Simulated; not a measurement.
Reactions of C$_{4}$H$_{8}$F$_{2}$ (`CC(F)CCF`).

Computed with an electronic-structure code on PBE0-D4/def2-TZVP structures; ΔE is electronic, products minus reactants. CCSD(T)/CBS is the MP2 limit (def2-TZVPP, def2-QZVPP) plus CCSD(T) − MP2 in def2-TZVPP, frozen cores. This one scheme is used for every species. DFT in def2-TZVPP. No spin–orbit coupling; open shells (•) take unrestricted orbitals. def2 core potentials past Kr. For In, Se outer-core shells are correlated without core-valence functions, which leaves a few kJ/mol of doubt a bond. Scalar relativity is left out up to krypton. Each species was taken in one conformer, which may not be the lowest.

```
                                                      reaction  CCSD(T)/CBS(def2) (eV)
                           `CC(F)CCF` → `F[CH]CCF`• + `[CH3]`•                    4.31
                               `CC(F)CCF` + H₂ → `FCCCF` + CH₄                   -0.50
`CC(F)CCF` + `[F][In]([F])[SH]` → `C[S][In]([F])[F]` + `FCCCF`                    0.37
                             `CC(F)CCF` + H₂ → `CCC(C)F` + H–F                       ?
                  `CC(F)CCF` + H₂O → `CC(F)CO` + fluoromethane                    0.64
                                 `CC(F)CCF` → `CCCF` + `[CH]F`                       ?
                         `CC(F)CCF` + `OCF` → `FCCOCF` + `CCF`                    0.59
                     `CC(F)CCF` + `N=CO` → `N=COCF` + `CC(C)F`                    0.53
                           `CC(F)CCF` → `C[C@@H](F)[C@@H](C)F`                   -0.08
                  `CC(F)CCF` + `OC[SeH]` → `C[Se]CO` + `FCCCF`                       ?
```

Fill in the missing values. (Best estimate.)

The program gave: `CC(F)CCF` + H₂ → `CCC(C)F` + H–F: -1.06 eV; `CC(F)CCF` → `CCCF` + `[CH]F`: +4.08 eV; `CC(F)CCF` + `OC[SeH]` → `C[Se]CO` + `FCCCF`: +0.12 eV.

Largest T1 diagnostic: 0.018, for `[CH]F`.

Wall-clock times of runs on species here (2 to 14 atoms): PBE0-D4/def2-TZVPP single point (24 runs), 0.05 to 3.4 s each; PBE0-D4/def2-TZVP relaxation (24 runs), 0.15 to 60 s each; MP2/def2-QZVPP single point (16 runs), 4.3 to 34 s each; PBE0-D4/def2-TZVP vibrational analysis (23 runs), 0.15 s to 4 min each. They ran on 2 to 4 threads of various AMD EPYC, Arm Neoverse and Intel Xeon processors (where recorded). Some hosts were shared, and the program was a development build.
